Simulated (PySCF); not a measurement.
**Substituent effects on chemical shifts**

Parent skeleton `[CH3:1][C:2](=[O:3])[O:4][SiH3:5]`; one hydrogen on atom 1 is replaced by X. Hydrogens on one atom are averaged.

PySCF calculation with geometry from GFN2-xTB and shielding tensors at PBE0/pcSseg-1 (GIAO); one computed conformer, relativity neglected, no solvent, equivalent nuclei averaged.

Shifts are taken against calculated references (same method and geometry level): TMS for 13C and 29Si and 1H; H2O for 17O.

Parent (X = H): C1 24.1, C2 176.8, O3 469.0, O4 185.3, Si5 -40.7, H(C1) 2.16, H(Si5) 4.79 ppm. Effects are Δδ = δ(X) − δ(H), positive for deshielding.

Q: Give Δδ (ppm) for X = nPr, iPr, allyl, tBu, CF3, CN, CCl3, CHF2, SOCH3.

A: 
```csv
X,SMILES,C1,C2,O3,O4,Si5,H(C1),H(Si5)
nPr,CCCCC(=O)O[SiH3],+15.8,+3.3,-16.7,-2.7,-0.7,+0.24,+0.03
iPr,CC(C)CC(=O)O[SiH3],+23.2,+3.5,-21.5,+3.9,-0.8,+0.11,+0.02
allyl,C=CCCC(=O)O[SiH3],+16.3,+3.1,-17.4,+10.4,-2.5,+0.27,-0.10
tBu,CC(C)(C)CC(=O)O[SiH3],+28.0,+3.5,-13.8,+12.8,-1.9,+0.09,-0.01
CF3,O=C(CC(F)(F)F)O[SiH3],+21.5,-6.6,-8.6,+5.1,+4.2,+1.03,+0.13
CN,N#CCC(=O)O[SiH3],+3.1,-6.5,+4.6,+3.1,+5.7,+1.07,+0.14
CCl3,O=C(CC(Cl)(Cl)Cl)O[SiH3],+39.5,-5.5,-6.7,+6.9,+2.6,+1.48,+0.11
CHF2,O=C(CC(F)F)O[SiH3],+20.7,-1.6,-22.2,+7.9,+3.5,+0.78,+0.09
SOCH3,C[S@@](=O)CC(=O)O[SiH3],+45.6,-3.7,-2.3,+8.1,+1.8,+1.57,-0.02
```

Q: Which position responds most, and to which substituents?

A: C1: from +3.1 ppm with CN to +45.6 ppm with SOCH3.

Unscaled 17O shifts of doubly bonded oxygen tend to come out too high, by tens of ppm or more. Experimental scales use liquid or dissolved standards, which lie at an offset from isolated H2O (liquid H2O: subtract about 36 ppm).

Time and hardware: 10 timed runs behind this (PBE0/pcSseg-1 NMR shielding; inputs of 11 to 23 atoms) took 10 to 89 s of wall time each (median 56 s), on one thread of various Arm Neoverse and Intel Xeon processors (where recorded). Some hosts were shared with other jobs, which can slow a run.
